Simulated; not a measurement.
Reactions of C4H6F2, SMILES `CC=C(F)CF`.

Gas-phase electronic energies from the program, PBE0-D4/def2-TZVP geometries. CBS: MP2 limit from def2 TZ/QZ plus the TZ coupled-cluster correction, frozen cores. This one scheme is used for every species. Double bonds are as drawn, so ΔE can hold a change between cis and trans. Functionals use def2-TZVPP. For Ga outer-core shells are correlated without core-valence functions, which leaves a few kJ/mol of doubt a bond. Scalar relativity is left out up to krypton. One conformer a species, not always the lowest.

| reaction | r2SCAN-D4 (kJ/mol) | HF/CBS(def2) (kJ/mol) | CCSD(T)/CBS(def2) (kJ/mol) |
| --- | --- | --- | --- |
| `C/C=C(\F)CF` + `C=C(O)S` → `C=C(O)SCF` + `C/C=C\F` | 6 | 21 | 8 |
| `C/C=C(\F)CF` + `C[NH][ZnH]` → `C[N](C)[ZnH]` + `C=C(F)CF` | 37 | 40 | 39 |
| `C/C=C(\F)CF` + `N[SiH3]` → `FCN[SiH3]` + `C/C=C\F` | 12 | 11 | 12 |
| `C/C=C(\F)CF` + `[NH2][Ga]([NH2])[OH]` → `C[O][Ga]([NH2])[NH2]` + `C=C(F)CF` | 69 | 60 | 72 |
| `C/C=C(\F)CF` + CH₃SH → `C/C=C(\F)CS` + fluoromethane | 1 | 7 | -2 |

Largest T1 diagnostic: 0.015, for `C[NH][ZnH]`.

Wall times of runs on species here: PBE0-D4/def2-TZVP vibrational analysis (11 runs), 7.5 s to 8.5 min each. They ran on 2 to 4 threads of various Arm Neoverse and Intel Xeon processors (where recorded). Some shared hosts; development build.
